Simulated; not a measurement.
The numbers below are computed, except where a source is named.
Ra VI, 83 electrons, occupied as [Hg] 6p3. Code: a radial shooting solver on a logarithmic mesh with Libxc functionals. Model: scalar-relativistic Kohn-Sham, SCAN, spin-polarised, spherical densities, finite nucleus; open shells are filled with parallel spins first (spin-orbit coupling, left out, can overturn this in heavy ions); meta-GGA in the generalised Kohn-Sham scheme; Fermi nuclear charge, rms radius 5.7211 fm.

Radial electron density D(r) = 4 pi r^2 rho(r):

r (bohr),D(r) (e/bohr),spin D(r)
0.001023,18.08,-0.0000824
0.001191,22.17,-0.0000958
0.001375,26.77,-0.000108
0.001588,32.15,-0.000116
0.001849,38.75,-0.000119
0.002136,45.92,-0.000107
0.002466,53.98,-0.0000734
0.002848,62.87,-0.00000119
0.003316,73.01,0.000143
0.003829,83.06,0.000381
0.004423,93.19,0.000774
0.005149,103.4,0.00145
0.005946,112.1,0.00244
0.006867,119.0,0.00396
0.007994,123.8,0.00635
0.009232,125.5,0.00965
0.01066,124.3,0.0143
0.01241,120.5,0.0209
0.01434,115.8,0.0293
0.01656,111.8,0.0394
0.01927,110.8,0.0517
0.02226,114.8,0.0635
0.02571,124.5,0.0734
0.02993,139.7,0.0783
0.03456,155.4,0.0743
0.03991,167.2,0.0596
0.04647,170.5,0.0340
0.05366,163.4,0.00760
0.06197,149.9,-0.00800
0.07157,137.7,0.000983
0.08332,134.8,0.0425
0.09623,143.8,0.0989
0.1111,157.3,0.139
0.1294,162.3,0.124
0.1494,149.5,0.0585
0.1726,124.2,-0.00252
0.2009,101.4,0.0195
0.232,96.57,0.136
0.2679,105.9,0.255
0.3119,114.3,0.239
0.3602,106.3,0.0858
0.416,83.61,-0.0195
0.4843,57.58,0.140
0.5593,41.96,0.467
0.6459,35.60,0.658
0.752,32.57,0.473
0.8685,27.95,0.0433
1.003,21.19,-0.116
1.168,14.39,0.474
1.348,9.855,1.40
1.557,6.966,2.16
1.799,4.901,2.38
2.094,3.027,1.92
2.418,1.598,1.17
2.793,0.6677,0.539
3.251,0.1974,0.170
3.755,0.04510,0.0408
4.336,0.007252,0.00678
5.048,0.0006847,0.000656

D(r) has 4 maxima, at r = 0.00931, 0.0450, 0.125, 0.314 bohr, and minima at 0.0185, 0.0801, 0.225 bohr, inside which lie 1.85, 10.94, 30.16 electrons.

Run time: the calculation behind this took 0.35 s of wall time on one thread (processor not recorded).
